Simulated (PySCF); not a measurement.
Species: CH₆AlClSi.
Bonds: Si1–C2, C2–Al3, Al3–Cl4. Hydrogens: H5, H6, H7 on Si1; H8, H9 on C2; H10 on Al3.

Computed with PBE0-D3(BJ)/def2-SVP geometry optimisation, gas phase in PySCF.

Q: How far are the bound atoms from Al3?

A: 3 atoms: H10 1.580 Å, C2 1.943 Å, Cl4 2.110 Å. The nearest atom not counted as bound is H8, at 2.51 Å (others tie with it).

Q: List the angles at Al3.

A: 
```json
{"angle": "C2–Al3–H10", "degrees": "125.8", "distance of the outer atoms (Å)": "3.14"}
{"angle": "C2–Al3–Cl4", "degrees": "117.5", "distance of the outer atoms (Å)": "3.47"}
{"angle": "Cl4–Al3–H10", "degrees": "116.7", "distance of the outer atoms (Å)": "3.15"}
```

Q: What is the shape at Al3?

A: Planar: angles 125.8°, 117.5° and 116.7°, sum 360.0°, 0.00 Å off the plane of its three neighbours.

Q: What are the other bond lengths?

A: Si1–C2 1.875 Å; Si1–H5, Si1–H6, Si1–H7 1.497 Å; C2–H8, C2–H9 1.106 Å.

Q: Give some angles away from the centre.

A: Si1–C2–Al3 116.2°.

Q: What are the rotational constants (commonest isotopes, rigid rotor)?

A: A = 15942, B = 1075, C = 1025 MHz: a near-prolate asymmetric top.

Charge 0, singlet. No frequency check.

On an Arm Neoverse V2 with one thread, no GPU (shared host), this took 37 s wall. That covers the optimisation of the geometry.

Conformer computed: `[SiH3:1][CH2:2][AlH:3][Cl:4]`: Si1–C2–Al3–Cl4 180°.

One conformer stands for the species.
